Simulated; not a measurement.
The numbers below are computed, except where a source is named.
Species: Fr LIX. Configuration: [Ar] 3d10 4s1.

Level of theory: scalar-relativistic Kohn-Sham, SCAN, spin-polarised, spherical densities, finite nucleus; open shells are filled with parallel spins first (spin-orbit coupling, left out, can overturn this in heavy ions); meta-GGA in the generalised Kohn-Sham scheme; Fermi nuclear charge, rms radius 5.6951 fm (a radial shooting solver on a logarithmic mesh with Libxc functionals).

Energy parts (hartree):
part                       energy
total                 -21470.8428
kinetic                25062.3793
electron-nucleus      -49710.5873
Hartree                 3473.9008
exchange-correlation    -296.5356

Orbitals (lengths in bohr, moments of r in powers of bohr; <r^-3> diverges for s and p1/2; r(max) is where P^2 peaks):
orbital	occ.	eigenvalue (hartree)	<1/r>	r(max)	<r^2>	<r^-3>
1s up	1	-3855.320	111.4	0.008952	0.0003056	-
1s down	1	-3855.233	111.4	0.008952	0.0003056	-
2s up	1	-808.5507	26.29	0.05243	0.004575	-
2s down	1	-808.5023	26.29	0.05243	0.004574	-
2p up	3	-703.1889	22.56	0.04418	0.003979	37820
2p down	3	-703.1318	22.56	0.04418	0.003979	37820
3s up	1	-287.7407	9.930	0.1467	0.02826	-
3s down	1	-287.6879	9.927	0.1467	0.02825	-
3p up	3	-257.5436	8.876	0.1475	0.02935	9442
3p down	3	-257.4737	8.876	0.1476	0.02932	9440
3d up	5	-230.3201	8.278	0.1199	0.02398	1106
3d down	5	-230.2336	8.280	0.1199	0.02394	1107
4s up	1	-143.0457	4.916	0.3071	0.1074	-

The highest occupied level is 4s up at -3892.5 eV. The electron density at the nucleus is 4.446e+06 e/bohr^3 (large components only). For comparison, the ionisation energy in NIST's Atomic Spectra Database is 3907 eV (semi-empirical). In exact Kohn-Sham theory the highest level is minus the ionisation energy, but local and semilocal functionals leave it too shallow, through self-interaction and a potential that decays too fast; potentials with the right tail come closer. The spin density at the nucleus is 23179 e/bohr^3 (1s 67, 2s 28, 3s 58, 4s 23026). Summed over all electrons, <r^2> = 0.6131 bohr^2, which gives a Langevin (diamagnetic) susceptibility term of -0.486 x 10^-6 cm^3/mol. The density falls to 0.001 e/bohr^3 at r = 0.72 bohr.

Empty levels of this run are not shown, since the potential may be unsettled where no density lies.

Time and hardware: the calculation behind this took 0.41 s on one thread (processor not recorded).
